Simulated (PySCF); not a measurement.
**Finite-field polarisability of Si (silicon, neutral)**

[Ne] 3s2 3p2, high-spin 3P determinant. Computed with PySCF 2.14 in aug-cc-pwCVDZ (6s5p3d, 36 functions), with no relativity, point nucleus. Frozen: [Ne]. Energy changes in a uniform field (μhartree):

| axis | F (au) | HF | MP2 | CCSD | CCSD(T) |
| --- | --- | --- | --- | --- | --- |
| x | 0.0025 | -98.966 | -95.919 | -93.908 | -94.101 |
| x | 0.005 | -395.886 | -383.699 | -375.661 | -376.432 |
| y | 0.0022 | -97.411 | -95.087 | -93.475 | -93.727 |
| y | 0.0044 | -389.968 | -380.678 | -374.235 | -375.246 |

By symmetry the remaining axis equals y.

Q: Derive α along x at CCSD(T) from the two fields.

A: With ΔE = −αF²/2 − γF⁴/24, α = −(16 ΔE(F) − ΔE(2F))/(6F²) = 30.11 bohr³.

Q: And the mean polarisability at each level?

A: The components xx, yy, zz at CCSD(T) are 30.11, 38.72, 38.72, the third axis being equal by symmetry to one of the two computed. Means: HF 37.38, MP2 36.42, CCSD 35.76, CCSD(T) 35.85 bohr³. Reference: 37.3 ± 0.7 bohr³ (recommended; Schwerdtfeger and Nagle, table of static dipole polarizabilities (2023 update)).

A double-zeta set is small for polarisabilities.
